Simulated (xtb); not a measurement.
Input for xtb:
```
$ xtb mol.xyz --gfn 1 --json

# file mol.xyz
3

Ge     0.01682949     0.00687689     1.03311619
Br     1.00009172    -1.51961211    -0.47860423
Br    -1.01547868     1.51332467    -0.46595914
```

### Question
Predict the total energy from GFN1-xTB (xtb 6.7.1).

### Answer
-9.5024 Eh

### Question
What is the computed HOMO-LUMO gap (GFN1-xTB)?

### Answer
2.25 eV

### Question
What partial charges in atom order does GFN1-xTB give?

### Answer
Ge1 0.30, Br2 -0.15, Br3 -0.15

### Question
Estimate the dipole moment that GFN1-xTB returns for this input.

### Answer
2.60 D
